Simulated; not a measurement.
Consider the substitution at a C–F bond: `O[C](F)(F)[GeH3]` + NH₃ → `N[C](O)(F)[GeH3]` + H–F.

Isolated molecules relaxed with PBE0-D4/def2-TZVP; ΔE leaves out vibrations. CCSD(T)/CBS adds triple-zeta CCSD(T) − MP2 to the extrapolated MP2 energy (def2 sets, frozen cores). This one scheme is used for every species. Functionals use def2-TZVPP. B3LYP here is the variant with VWN-RPA as its local correlation; programs differ in this. For Ge outer-core shells are correlated without core-valence functions, which leaves a few kJ/mol of doubt a bond. Scalar relativity is left out up to krypton. One conformer a species, not always the lowest.

`O[C](F)(F)[GeH3]`:

```xyz
9

O     0.956    1.459   -0.356
C     0.058    0.770    0.404
F    -1.012    1.577    0.525
F     0.563    0.601    1.666
Ge   -0.499   -1.020   -0.320
H     1.767    0.945   -0.425
H    -1.245   -0.788   -1.637
H    -1.381   -1.730    0.711
H     0.793   -1.814   -0.569
```

NH₃:

Cartesian coordinates in Å:
```
N 0.122 -0.099 -0.234
H 0.315 -0.686 0.568
H 0.447 0.832 -0.006
H -0.885 -0.047 -0.329
```

`N[C](O)(F)[GeH3]`:

Cartesian coordinates in Å:
```
N 0.558 -0.367 1.317
C 0.437 0.257 0.041
O 0.104 1.601 0.051
F 1.691 0.130 -0.541
Ge -0.909 -0.683 -1.100
H 1.391 -0.054 1.804
H -0.261 -0.196 1.885
H 0.713 2.066 0.641
H -2.214 -0.792 -0.295
H -1.144 0.121 -2.384
H -0.367 -2.081 -1.417
```

H–F:

Cartesian coordinates in Å:
```
F -0.173 -0.115 0.410
H 0.173 0.115 -0.410
```

Is it downhill or uphill in electronic energy at CCSD(T)/CBS, and by how much? (Best estimate.)

Computed: Downhill: ΔE = -0.06 eV.

What do these levels give: PBE0-D4, B3LYP-D4, r2SCAN, PBE0, B3LYP, MP2/CBS(def2)? (Best estimate.)

Computed: PBE0-D4 0.02, B3LYP-D4 0.04, r2SCAN 0.12, PBE0 0.05, B3LYP 0.11, MP2/CBS(def2) -0.13 eV.

Largest T1 diagnostic among the species: 0.012.

The D4 term adds −0.07 eV with B3LYP and −0.04 eV with PBE0; it sums over pairs of atoms, weighted by their polarisabilities, and B3LYP, whose exchange is more repulsive, gets the larger term. In def2-TZVPP, CCSD(T) changes the Hartree–Fock value by −0.16 eV (the triples alone add −0.01 eV) and MP2 changes it by −0.23 eV. From PBE to PBE0 (25 % exact exchange), in def2-TZVPP and without D4, ΔE moves by −0.04 eV.

Wall-clock times of runs on species here (2 to 11 atoms): PBE0-D4/def2-TZVPP single point (4 runs), 0.15 to 3.5 s each on 2 to 4 threads; B3LYP-D4/def2-TZVPP single point (4 runs), 0.25 to 5.5 s each on 2 to 4 threads; PBE0-D4/def2-TZVP vibrational analysis (2 runs), 1.2 to 7.5 s each on 2 threads; PBE0-D4/def2-TZVP relaxation (4 runs), 0.76 to 41 s each on 2 to 4 threads; CCSD(T)/def2-TZVPP single point (4 runs), 0.25 s to 5.6 min each on 2 to 4 threads. They ran on AMD EPYC 7R13 or Arm Neoverse V1 (where recorded). Some hosts were shared, so the times are rough. The program was a development build.
